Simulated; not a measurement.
fac-CrBr3(THF)3 (C12H24Br3CrO3), relaxed as a quartet with UKS PBE-D4/def2-SVP, starting from the GFN2-xTB geometry. Force threshold 0.03 eV/Å.

Single mean-field runs in def2-SVP are fitted with def2-universal-jkfit. Another isomer (quartet) lies 0.16 eV lower at PBE0-D4/def2-TZVP; other spin states weren't run for this one.

Start:

Cartesian coordinates in Å:
```
Br 2.596 2.423 0.393
Br -0.560 3.292 -1.270
Br -0.508 2.647 2.346
C -2.004 -0.027 -1.213
C -3.444 -0.500 -1.067
C -4.071 0.701 -0.361
C -2.918 1.244 0.491
C -0.170 -0.951 2.139
C 0.562 -1.954 3.021
C 1.611 -1.055 3.673
C 1.895 -0.008 2.589
C 1.860 -0.733 -1.221
C 2.201 -1.266 -2.606
C 2.408 0.039 -3.374
C 1.432 1.004 -2.690
Cr 0.305 1.672 0.295
O -1.710 0.621 0.018
O 0.857 -0.129 1.599
O 1.010 0.382 -1.462
H -1.283 -0.836 -1.352
H -1.918 0.689 -2.042
H -3.907 -0.723 -2.025
H -3.488 -1.388 -0.433
H -4.380 1.447 -1.092
H -4.931 0.431 0.248
H -2.834 2.331 0.399
H -3.020 0.987 1.549
H -0.713 -1.405 1.307
H -0.860 -0.342 2.740
H -0.099 -2.431 3.741
H 1.037 -2.721 2.408
H 1.195 -0.574 4.558
H 2.510 -1.595 3.959
H 1.894 1.004 3.004
H 2.847 -0.179 2.079
H 1.316 -1.443 -0.593
H 2.770 -0.404 -0.701
H 3.081 -1.902 -2.600
H 1.357 -1.826 -3.014
H 3.431 0.390 -3.247
H 2.200 -0.059 -4.436
H 1.910 1.964 -2.473
H 0.532 1.184 -3.284
```

| step | energy (eV) | largest force component (eV/Å) | SCF passes |
| --- | --- | --- | --- |
| 1 | -257439.1345 | 0.669 | 23 |
| 2 | -257439.3887 | 0.659 | 24 |
| 3 | -257439.4417 | 0.185 | 22 |
| 4 | -257439.4598 | 0.067 | 22 |
| 5 | -257439.4772 | 0.102 | 21 |
| 6 | -257439.4840 | 0.207 | 20 |
| 7 | -257439.4976 | 0.122 | 22 |
| 8 | -257439.5092 | 0.023 | 21 |
| 9 | -257439.5154 | 0.125 | 21 |
| 10 | -257439.5188 | 0.075 | 24 |
| 11 | -257439.5199 | 0.005 | 23 |
| 12 | -257439.5205 | 0.013 | 22 |

Force components are those of the run's own axes.

End:

```
atom    x (Å)    y (Å)    z (Å)
 Br1   2.5245   2.3787   0.1742
 Br2  -0.7270   3.2015  -1.1299
 Br3  -0.3159   2.5113   2.3778
  C4  -1.9748  -0.1865  -1.1473
  C5  -3.4852  -0.3743  -1.0932
  C6  -3.9208   0.9189  -0.3942
  C7  -2.8435   1.0980   0.6688
  C8  -0.1408  -1.0789   2.0169
  C9   0.5710  -1.8583   3.1148
 C10   1.5285  -0.7933   3.6622
 C11   2.0005  -0.0913   2.3944
 C12   1.7278  -0.8495  -1.2410
 C13   2.2888  -1.1684  -2.6205
 C14   2.4595   0.2389  -3.2045
 C15   1.2041   0.9529  -2.7175
Cr16   0.2721   1.4848   0.2610
 O17  -1.6365   0.4834   0.0997
 O18   0.8830  -0.2147   1.4486
 O19   0.8585   0.2991  -1.4480
 H20  -1.3927  -1.1273  -1.1981
 H21  -1.6773   0.4737  -1.9894
 H22  -3.9241  -0.5040  -2.1020
 H23  -3.7526  -1.2640  -0.4844
 H24  -3.8853   1.7692  -1.1055
 H25  -4.9370   0.8689   0.0424
 H26  -2.6090   2.1517   0.9062
 H27  -3.0727   0.5570   1.6118
 H28  -0.5535  -1.7019   1.1995
 H29  -0.9474  -0.4377   2.4313
 H30  -0.1366  -2.2511   3.8712
 H31   1.1332  -2.7171   2.6904
 H32   0.9762  -0.0740   4.3010
 H33   2.3697  -1.2099   4.2493
 H34   2.2189   0.9844   2.5242
 H35   2.8798  -0.5856   1.9283
 H36   1.1217  -1.6588  -0.7891
 H37   2.5317  -0.5555  -0.5333
 H38   3.2339  -1.7431  -2.5621
 H39   1.5621  -1.7601  -3.2168
 H40   3.3561   0.7271  -2.7707
 H41   2.5504   0.2555  -4.3078
 H42   1.3425   2.0312  -2.5182
 H43   0.3381   0.8193  -3.4006
```

By distances, no bond broke or formed. The bond that changes most is Cr16–O19, from 2.29 to 2.16 Å (atoms count from 1).

The force fell under the threshold at step 8, but the optimiser went on and released 0.011 eV more. No frequencies were taken in this run, so the end may be a saddle point.

Hardware: 2 threads of AMD EPYC 7R13 on a shared host and a share (18 GiB) of an NVIDIA H100 80GB HBM3. Wall time 66 s, peak host memory 0.96 GiB.
